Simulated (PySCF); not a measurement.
Compound: (H2In-mu-NHMe)2, C2H12In2N2.
Bonds: In1–N4, In1–N9, N4–C5, N4–In6, In6–N9, N9–C10. Hydrogens: H2, H3 on In1; H11 on N4; H12, H13, H14 on C5; H7, H8 on In6; H15 on N9; H16, H17, H18 on C10.

Method: PBE0-D3(BJ)/def2-SVP geometry optimisation, gas phase, def2 core potentials past Kr (PySCF 2.14.0); density fitting, grid level 1; the optimiser is geomeTRIC in internal coordinates, started from a GFN2-xTB structure with every atom displaced at random (about 0.03 Å).

Step 0: E = -15587.2732 eV
```
atom  x, y, z in Å  |  force x, y, z in eV/Å
In1     1.1072    1.0170    1.0067   -1.073   0.892   1.181
H2      0.7903    1.8996    2.4582    0.053  -0.014   0.069
H3      2.3609    1.0743   -0.0163    1.322  -0.104  -0.943
N4     -0.6359    1.3796   -0.3197   -2.667   1.023   0.586
C5     -0.3985    1.3325   -1.7633   -1.737   2.857   0.426
In6    -1.7086   -0.5087    0.3438    0.686   0.269  -0.055
H7     -1.9176   -1.4945   -1.0148   -0.009  -0.257  -0.396
H8     -2.7291   -0.1817    1.6087   -0.630   0.226   0.695
N9      0.3036   -0.9815    1.2462    0.251  -0.644  -2.259
C10     1.0503   -1.9454    0.3829   -0.430   2.608  -0.501
H11    -1.3065    2.2040   -0.0901    1.701  -1.677  -0.358
H12     0.2172    2.2376   -1.9984   -0.282  -0.561  -0.586
H13    -1.3712    1.3333   -2.3957    1.463  -0.115   0.788
H14     0.1653    0.4699   -1.9073    1.213  -1.878  -1.039
H15     0.2805   -1.3829    2.1450   -0.205  -0.336   1.739
H16     1.0636   -1.5181   -0.6517    0.075  -0.443   0.445
H17     0.5991   -2.8999    0.3395   -0.701  -1.547  -0.025
H18     2.0732   -2.0183    0.7039    0.968  -0.299   0.235
```

**Question.** Estimate the geometry and energy of step 1. (The exact step hangs on the optimiser's Hessian estimate; all steps are aligned on step 0, rigid shifts and turns removed.)

**Answer.** E = -15587.8574 eV, largest force 0.941 eV/Å
```
atom  x, y, z in Å  |  force x, y, z in eV/Å
In1     1.0993    1.0613    1.0347    0.000   0.443  -0.067
H2      0.7688    1.9240    2.5002    0.079  -0.037  -0.003
H3      2.4745    1.1195   -0.0483   -0.161  -0.125   0.220
N4     -0.6714    1.3783   -0.3058   -0.115  -0.590  -0.558
C5     -0.4131    1.3848   -1.7611    0.034   0.262   0.471
In6    -1.7082   -0.5101    0.3480    0.046   0.038   0.236
H7     -1.9037   -1.5096   -1.0592   -0.003   0.052   0.082
H8     -2.7945   -0.1729    1.6703    0.086  -0.010  -0.177
N9      0.3067   -0.9957    1.2386    0.290  -0.554  -0.703
C10     1.0534   -1.9573    0.3909   -0.220   0.344   0.303
H11    -1.2899    2.1504   -0.0699    0.127   0.230   0.084
H12     0.1585    2.2694   -2.0916    0.034   0.050   0.094
H13    -1.3428    1.3671   -2.3467   -0.123  -0.085  -0.094
H14     0.1824    0.5065   -2.0479   -0.032  -0.070   0.029
H15     0.2653   -1.3867    2.1796   -0.068   0.240   0.072
H16     1.0941   -1.5922   -0.6466   -0.040   0.004  -0.009
H17     0.5656   -2.9447    0.3700    0.064  -0.087  -0.011
H18     2.0987   -2.0749    0.7224    0.002  -0.105   0.033
```

The energy changes by -0.5842 eV. The first-order estimate −F·Δx gives -1.2123 eV and the mean of the old and new forces, exact on a quadratic surface, -0.5863 eV. The step makes an angle of 61° with the force vector and moves no atom by more than 0.146 Å.

The cost below is that of the whole optimisation. On an Intel Xeon 6975P-C with one thread, shared host with 192 logical CPUs at a one-minute load of 87, this took 4.4 min of wall time and 0.72 GiB of memory at its peak.
